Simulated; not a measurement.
Born–Oppenheimer molecular dynamics of Cl$_{3}$FH$_{4}$SiTi (10 atoms, charge 0, multiplicity 1). It starts at the highest image of a converged band. Of that band: Neighbouring images differ by up to 1.2 eV, so the band resolves the path poorly. A vibrational analysis at the climbing image gives one clearly imaginary mode, 478i cm⁻¹, and a faint second one (31i cm⁻¹) that may be numerical noise or a soft torsion: probably a first-order saddle point.

Theory: RKS PBE-D4/def2-SVP.

| Item | Value |
| --- | --- |
| ensemble | NVE (velocity Verlet) |
| time step | 0.5 fs |
| steps asked | 200 |
| starting velocities drawn for | 300 K |
| seed | 11436 |

Frames 1 fs apart, positions in Å, forces in eV/Å.

Velocities at 15 fs (Å/ps):

```
Ti 0.16 0.15 -0.57
F 2.43 -2.46 5.44
Cl 1.13 1.18 -2.35
Cl 1.14 -1.04 0.75
Cl -0.90 1.26 1.22
Si -3.30 -2.49 -0.95
H 18.76 35.68 -16.35
H -11.74 11.36 -3.30
H -8.11 7.28 -11.23
H -8.60 5.22 -4.68
```

```xyz
10
Properties=species:S:1:pos:R:3:forces:R:3 time_fs=15 energy_less_start_eV=0.082 T=221
Ti -0.138 -0.025 -0.169 -0.01 -0.04 -0.92
F -0.117 -0.218 1.804 0.53 -0.02 0.28
Cl 2.091 0.164 -0.136 -0.14 -0.04 0.25
Cl -0.664 1.709 -1.385 -0.07 0.10 -0.07
Cl -0.624 -1.857 -1.213 0.03 -0.14 -0.10
Si -2.759 0.092 0.681 0.16 -0.65 0.49
H -3.833 -1.032 0.814 0.47 0.53 -0.23
H -2.246 -0.076 2.237 -0.43 0.18 -0.07
H -3.449 1.429 0.730 -0.13 0.03 0.15
H -1.155 -0.159 2.037 -0.41 0.05 0.23
10
Properties=species:S:1:pos:R:3:forces:R:3 time_fs=16 energy_less_start_eV=0.052 T=249
Ti -0.138 -0.025 -0.170 0.00 -0.04 -0.80
F -0.114 -0.220 1.810 0.26 0.01 0.25
Cl 2.092 0.165 -0.138 -0.15 -0.05 0.25
Cl -0.663 1.708 -1.384 -0.07 0.12 -0.09
Cl -0.624 -1.855 -1.212 0.02 -0.17 -0.12
Si -2.762 0.089 0.680 0.51 0.02 0.37
H -3.813 -0.995 0.796 0.04 0.03 -0.16
H -2.260 -0.064 2.234 -0.35 0.16 -0.03
H -3.458 1.437 0.719 -0.02 -0.12 0.14
H -1.166 -0.154 2.034 -0.23 0.03 0.18
10
Properties=species:S:1:pos:R:3:forces:R:3 time_fs=17 energy_less_start_eV=0.062 T=240
Ti -0.137 -0.025 -0.171 0.01 -0.03 -0.66
F -0.112 -0.223 1.815 -0.04 0.05 0.21
Cl 2.093 0.166 -0.141 -0.16 -0.05 0.25
Cl -0.662 1.707 -1.383 -0.08 0.14 -0.11
Cl -0.625 -1.854 -1.211 0.02 -0.19 -0.13
Si -2.765 0.087 0.679 0.98 0.78 0.24
H -3.792 -0.957 0.777 -0.51 -0.57 -0.08
H -2.276 -0.050 2.230 -0.24 0.12 0.03
H -3.466 1.443 0.710 0.07 -0.25 0.13
H -1.178 -0.148 2.032 -0.04 0.01 0.13
10
Properties=species:S:1:pos:R:3:forces:R:3 time_fs=18 energy_less_start_eV=0.107 T=197
Ti -0.137 -0.025 -0.172 0.02 -0.03 -0.53
F -0.109 -0.225 1.821 -0.34 0.08 0.18
Cl 2.094 0.167 -0.143 -0.18 -0.05 0.25
Cl -0.661 1.706 -1.383 -0.08 0.16 -0.13
Cl -0.626 -1.853 -1.210 0.01 -0.22 -0.15
Si -2.768 0.085 0.678 1.48 1.51 0.10
H -3.776 -0.924 0.758 -1.08 -1.18 -0.02
H -2.296 -0.035 2.226 -0.13 0.09 0.10
H -3.474 1.446 0.702 0.15 -0.34 0.13
H -1.191 -0.142 2.031 0.14 -0.01 0.07
10
Properties=species:S:1:pos:R:3:forces:R:3 time_fs=19 energy_less_start_eV=0.154 T=152
Ti -0.137 -0.024 -0.173 0.04 -0.04 -0.40
F -0.106 -0.227 1.827 -0.60 0.12 0.15
Cl 2.095 0.169 -0.145 -0.19 -0.06 0.25
Cl -0.660 1.705 -1.382 -0.09 0.18 -0.14
Cl -0.627 -1.852 -1.209 0.01 -0.24 -0.17
Si -2.770 0.083 0.678 1.82 1.99 0.01
H -3.770 -0.903 0.738 -1.45 -1.59 0.01
H -2.317 -0.019 2.224 -0.02 0.05 0.16
H -3.481 1.447 0.695 0.20 -0.38 0.12
H -1.203 -0.137 2.031 0.30 -0.03 0.02
10
Properties=species:S:1:pos:R:3:forces:R:3 time_fs=20 energy_less_start_eV=0.164 T=143
Ti -0.137 -0.024 -0.174 0.05 -0.04 -0.29
F -0.104 -0.230 1.833 -0.82 0.16 0.12
Cl 2.096 0.170 -0.147 -0.21 -0.06 0.25
Cl -0.659 1.704 -1.381 -0.10 0.19 -0.16
Cl -0.628 -1.851 -1.208 0.00 -0.26 -0.18
Si -2.772 0.082 0.677 1.82 2.04 -0.04
H -3.778 -0.897 0.718 -1.46 -1.62 0.01
H -2.337 -0.003 2.223 0.07 0.01 0.21
H -3.486 1.444 0.690 0.21 -0.37 0.11
H -1.212 -0.131 2.031 0.42 -0.05 -0.01
10
Properties=species:S:1:pos:R:3:forces:R:3 time_fs=21 energy_less_start_eV=0.132 T=173
Ti -0.137 -0.024 -0.175 0.07 -0.05 -0.20
F -0.102 -0.232 1.839 -0.99 0.19 0.08
Cl 2.097 0.171 -0.149 -0.22 -0.07 0.25
Cl -0.658 1.703 -1.381 -0.11 0.21 -0.17
Cl -0.629 -1.850 -1.206 0.00 -0.27 -0.20
Si -2.773 0.081 0.677 1.47 1.66 -0.05
H -3.800 -0.906 0.698 -1.09 -1.28 0.00
H -2.357 0.013 2.224 0.15 -0.03 0.23
H -3.489 1.437 0.685 0.19 -0.30 0.09
H -1.217 -0.126 2.031 0.52 -0.06 -0.04
10
Properties=species:S:1:pos:R:3:forces:R:3 time_fs=22 energy_less_start_eV=0.091 T=212
Ti -0.137 -0.024 -0.176 0.09 -0.06 -0.14
F -0.101 -0.234 1.845 -1.11 0.21 0.06
Cl 2.098 0.172 -0.151 -0.23 -0.07 0.25
Cl -0.657 1.702 -1.380 -0.11 0.22 -0.19
Cl -0.630 -1.849 -1.206 0.00 -0.28 -0.21
Si -2.773 0.081 0.676 0.93 1.03 -0.03
H -3.832 -0.927 0.678 -0.49 -0.72 0.00
H -2.376 0.029 2.227 0.20 -0.07 0.21
H -3.490 1.427 0.681 0.14 -0.18 0.07
H -1.216 -0.122 2.031 0.59 -0.08 -0.04
10
Properties=species:S:1:pos:R:3:forces:R:3 time_fs=23 energy_less_start_eV=0.075 T=228
Ti -0.136 -0.024 -0.178 0.10 -0.07 -0.10
F -0.100 -0.236 1.851 -1.17 0.23 0.04
Cl 2.098 0.173 -0.153 -0.25 -0.07 0.26
Cl -0.656 1.702 -1.380 -0.12 0.24 -0.20
Cl -0.631 -1.848 -1.205 0.00 -0.29 -0.22
Si -2.773 0.082 0.675 0.40 0.34 0.02
H -3.869 -0.955 0.659 0.12 -0.15 0.02
H -2.393 0.044 2.232 0.23 -0.10 0.15
H -3.490 1.416 0.678 0.07 -0.04 0.05
H -1.211 -0.118 2.030 0.63 -0.09 -0.03
10
Properties=species:S:1:pos:R:3:forces:R:3 time_fs=24 energy_less_start_eV=0.091 T=212
Ti -0.136 -0.024 -0.179 0.11 -0.07 -0.09
F -0.100 -0.238 1.857 -1.17 0.25 0.03
Cl 2.099 0.174 -0.154 -0.26 -0.08 0.27
Cl -0.655 1.701 -1.379 -0.13 0.25 -0.21
Cl -0.631 -1.847 -1.204 0.00 -0.30 -0.22
Si -2.774 0.083 0.675 -0.01 -0.26 0.10
H -3.904 -0.984 0.639 0.62 0.32 0.04
H -2.408 0.058 2.239 0.23 -0.13 0.07
H -3.489 1.405 0.676 -0.02 0.13 0.02
H -1.199 -0.115 2.030 0.63 -0.11 0.00
10
Properties=species:S:1:pos:R:3:forces:R:3 time_fs=25 energy_less_start_eV=0.127 T=178
Ti -0.136 -0.024 -0.180 0.12 -0.07 -0.12
F -0.101 -0.240 1.863 -1.09 0.24 0.02
Cl 2.100 0.175 -0.156 -0.27 -0.08 0.28
Cl -0.654 1.700 -1.379 -0.14 0.26 -0.22
Cl -0.632 -1.847 -1.203 0.00 -0.31 -0.23
Si -2.774 0.083 0.674 -0.28 -0.70 0.19
H -3.934 -1.011 0.620 0.97 0.65 0.07
H -2.420 0.071 2.246 0.21 -0.16 -0.03
H -3.488 1.394 0.673 -0.11 0.28 -0.01
H -1.181 -0.113 2.029 0.58 -0.11 0.04
10
Properties=species:S:1:pos:R:3:forces:R:3 time_fs=26 energy_less_start_eV=0.162 T=145
Ti -0.136 -0.024 -0.182 0.13 -0.07 -0.17
F -0.102 -0.242 1.869 -0.88 0.23 0.01
Cl 2.100 0.176 -0.158 -0.27 -0.08 0.30
Cl -0.653 1.700 -1.379 -0.14 0.26 -0.23
Cl -0.633 -1.846 -1.202 0.00 -0.31 -0.24
Si -2.774 0.083 0.673 -0.43 -0.97 0.31
H -3.954 -1.031 0.601 1.18 0.84 0.09
H -2.431 0.083 2.253 0.17 -0.18 -0.14
H -3.489 1.387 0.671 -0.17 0.39 -0.05
H -1.158 -0.113 2.028 0.43 -0.11 0.10
```

Of the whole run (100 fs, mean temperature of the second half 223 K): The conserved energy stayed within 0.17 meV per atom of its start (net change 0.068 meV per atom), so the integration is sound. A run of 0.1 ps of so small a system gives no equilibrium averages. The orbitals stay closed-shell, which can raise the energy where a bond breaks towards radicals; this wasn't checked here.

Time of the run: 8.1 min on 4 threads of Arm Neoverse V1, with other jobs on the host, peak memory 0.23 GiB.
